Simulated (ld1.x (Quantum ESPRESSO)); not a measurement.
**Transferability test, PAW potential for Lu (Z = 71)**

Lu, PAW, made with ld1.x (Quantum ESPRESSO) 7.5 (PBE, fully relativistic). Core [Kr] 4d10 4f14, reference 5s2 5p6 5d0 6s0 6p0 (charge +3). Waves: 5s (bound): rcut 1.50, rcutus 1.85 bohr; 6s (bound, empty): rcut 1.50, rcutus 1.85 bohr; 5p (bound): rcut 1.95, rcutus 2.65 bohr; 6p (bound, empty): rcut 1.95, rcutus 2.65 bohr; 5d (bound, empty): rcut 1.45, rcutus 1.95 bohr; 5d channel at -1.5 Ry: rcut 1.45, rcutus 1.95 bohr; 5f channel at 0.05 Ry: rcut 2.05, rcutus 2.75 bohr; 5f channel at 2.6 Ry: rcut 2.05, rcutus 2.75 bohr. Local part: all-electron potential smoothed inside 1.95 bohr (lloc = -1). Core correction: Bessel-smoothed model core inside 1.35 bohr. Augmentation charge: BESSEL, radius 1.60 bohr.

Open shells are filled in proportion to 2j + 1 (rel_dist='average').

Energies are relative to the spin-unpolarised reference configuration 5s2 5p6 5d0 6s0 6p0; without spin polarisation the order of configurations can differ from experiment.

| valence configuration | charge | ΔE all-electron (eV) | error AE − PS (meV) |
| --- | --- | --- | --- |
| 5s2 5p6 5d1 6s2 6p0 | 0 | -40.595 | -113 |
| 5s2 5p6 5d1 6s1 6p0 | +1 | -33.227 | -94 |
| 5s2 5p6 5d1 6s0 6p0 | +2 | -19.948 | -53 |
| 5s2 5p6 5d1 6s1.5 6p0 | +0.5 | -37.606 | -107 |
| 5s2 5p6 5d1.5 6s1.5 6p0 | 0 | -39.116 | -132 |
| 5s2 5p6 5d2 6s0 6p0 | +1 | -30.703 | -134 |
| 5s2 5p6 5d0 6s2 6p1 | 0 | -39.672 | -44 |

Levels in the configuration 5s2 5p6 5d1 6s2 6p0:

```tsv
level	all-electron (eV)	pseudo (eV)
5s j=1/2	-60.922	-60.499
5p j=1/2	-36.586	-36.218
5p j=3/2	-29.710	-29.400
5d j=3/2	-1.948	-1.900
5d j=5/2	-1.631	-1.583
6s j=1/2	-4.660	-4.655
```

The ghost test of this file was not conclusive.

Timing: the calculation behind this took 3.6 s (wall time) on one thread (processor not recorded).
